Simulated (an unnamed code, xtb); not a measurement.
Isomers of C2H2FSe− in order of energy

3 gas-phase structures of C2H2FSe−, found in a search over its isomers (lower ones may exist). Each was relaxed with GFN2-xTB:

A. `C=C(F)[Se-]`, a singlet
B. `F/C=C/[Se-]`, a singlet
C. `F/C=C\[Se-]`, a singlet

Problem. Estimate their order in r2SCAN-D4/def2-SVPD energy at these geometries, lowest first.

Solution. Calculated order at r2SCAN-D4/def2-SVPD: A (0.0), B (5.8), C (6.1) kcal/mol. Less than 1 kcal/mol parts B and C, so the order within that pair means little.

Energies above the lowest of each column, in kcal/mol; the last columns are at PBE0-D3(BJ)/def2-SVPD geometries:

| structure | GFN2-xTB | HF/STO-3G | r2SCAN-D4/def2-SVPD | PBE0-D3(BJ)/def2-SVPD | CCSD(T)/def2-SVPD + ΔMP2/def2-TZVPPD |
| --- | --- | --- | --- | --- | --- |
| A | 0.0 | 0.0 | 0.0 | 0.0 | 0.0 |
| B | 0.4 | 8.5 | 5.8 | 4.9 | 5.0 |
| C | 7.0 | 8.6 | 6.1 | 5.9 | 6.2 |

Every level run on A puts it lowest or level with the lowest. ΔMP2 is the change of the MP2 energy from the smaller to the larger basis.

Programs: unnamed code, xtb 6.7.1.

Wall times with 6 atoms in the input: unnamed code (18 runs), 0.14 to 85 s each. They ran on 2 threads of Arm Neoverse V1. The hosts were shared with other jobs. The unnamed code was a development build.
